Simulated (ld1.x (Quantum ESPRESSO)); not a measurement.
**Pseudopotential generation for Fm: RRKJ, BLYP, scalar-relativistic.**

```
Element                 : Fm (Z = 100)
Generator               : ld1.x (Quantum ESPRESSO) 7.5
Type                    : norm-conserving RRKJ (Kleinman–Bylander form)
Functional              : BLYP
Relativity              : scalar-relativistic
Frozen core             : [Xe] 4f14 5d10 5f11
Valence charge          : 11
Reference configuration : 6s2 6p6 6d1 7s0 7p0 (charge +2)
Partial waves           : 6s (bound): rc 1.50 bohr; 6p (bound): rc 1.55 bohr; 6d (bound): rc 2.20 bohr
Local potential         : all-electron potential smoothed inside 1.15 bohr (lloc = -2)
Core correction         : a·sin(br)/r model core inside 1.35 bohr
rho0                    : 0.01
```

Task: Is a potential produced?

Result: No. ld1.x (Quantum ESPRESSO) 7.5 stopped with "compute_phi: phi has nodes before r_c": the RRKJ expansion in Bessel functions gave a pseudo-wave with a node inside its radius. Before that it printed "This function has    1 nodes for 0 < r <    1.560".

Run time: the run behind this lasted 0.73 s of wall time on one thread (processor not recorded).
